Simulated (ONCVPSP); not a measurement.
# Np (Z = 93): excitation energies, all-electron against ONCV

Np, optimised norm-conserving Vanderbilt (ONCV), made with ONCVPSP 4.0.1 (PBEsol, scalar-relativistic). Core [Xe] 4f14, reference 5d10 5f4 6s2 6p6 6d1 7s2. Waves: 6s+7s: rc 2.50 bohr, ncon 4, nbas 9, qcut 4.4 1/bohr, 2 projectors; 6p: rc 1.95 bohr, ncon 4, nbas 7, qcut 4.3 1/bohr, 2 projectors, debl 3.3 Ha; 5d+6d: rc 1.70 bohr, ncon 4, nbas 8, qcut 8.9 1/bohr, 2 projectors; 5f: rc 1.80 bohr, ncon 3, nbas 8, qcut 10 1/bohr, 1 projector. Local part: polynomial inside 1.65 bohr (lpopt 5, dvloc0 6 Ha). Core correction: Teter function, fcfact 3.5, rcfact 1.15.

Energies are relative to the spin-unpolarised reference configuration 5d10 5f4 6s2 6p6 6d1 7s2; without spin polarisation the order of configurations can differ from experiment. Not all tests gave a result: 1 of 4 tests not solved or not reliable.

| valence configuration | charge | ΔE all-electron (eV) | error AE − PS (meV) |
| --- | --- | --- | --- |
| 5d10 5f4 6s2 6p6 6d1 7s1 | +1 | 6.856 | -4.4 |
| 5d10 5f4 6s2 6p6 6d1 7s0 | +2 | 19.093 | -14 |
| 5d10 5f3 6s2 6p6 6d1 7s2 | +1 | 9.626 | +100 |

Levels in the configuration 5d10 5f3 6s2 6p6 6d1 7s2:

```
level  all-electron (eV)  pseudo (eV)
   5d           -116.889     -116.689
   5f            -15.282      -15.168
   6s            -60.738      -60.957
   6p            -33.844      -33.839
   6d             -9.908       -9.908
   7s            -10.720      -10.731
```

Note: no bound ghost flagged; GHOST(+) flagged for s at 104.8 eV.

The ONCVPSP run behind this took 9.1 s (wall time) on one thread (processor not recorded).
